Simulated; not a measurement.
Pd XXXV, configuration [Ne] 3p2 (not the ground configuration). Method: Dirac Kohn-Sham, PBE, spin-unpolarised, spherical densities, point nucleus; open shells fill j = l - 1/2 first; computed with a radial shooting solver on a logarithmic mesh with Libxc functionals.

Unscreened Slater integrals over Kohn-Sham orbitals (cm^-1). Large and small components are both included. Empty in this configuration: 3p3/2.

integral,value
"F0(3p1/2,3p1/2)",628620
"F0(3p1/2,2p3/2)",827380
"G2(3p1/2,2p3/2)",91553
"F0(3p1/2,2p1/2)",834060
"G0(3p1/2,2p1/2)",88060
"F0(3p1/2,2s1/2)",803940
"G1(3p1/2,2s1/2)",68235
"F0(3p1/2,3p3/2)",621460
"G2(3p1/2,3p3/2)",309870
"F0(2p3/2,2p3/2)",1669600
"F2(2p3/2,2p3/2)",796240
"F0(2p3/2,2p1/2)",1703400
"G2(2p3/2,2p1/2)",791450
"F0(2p3/2,2s1/2)",1542900
"G1(2p3/2,2s1/2)",873150
"F0(2p3/2,3p3/2)",811930
"F2(2p3/2,3p3/2)",210420
"G0(2p3/2,3p3/2)",83928
"G2(2p3/2,3p3/2)",92525
"F0(2p1/2,2p1/2)",1739900
"F0(2p1/2,2s1/2)",1568400
"G1(2p1/2,2s1/2)",862240
"F0(2p1/2,3p3/2)",818260
"G2(2p1/2,3p3/2)",91402
"F0(2s1/2,2s1/2)",1462300
"F0(2s1/2,3p3/2)",789100
"G1(2s1/2,3p3/2)",65184
"F0(3p3/2,3p3/2)",614640
"F2(3p3/2,3p3/2)",308440

Run time: the run behind this took 0.08 s (wall time) on one thread (processor not recorded).
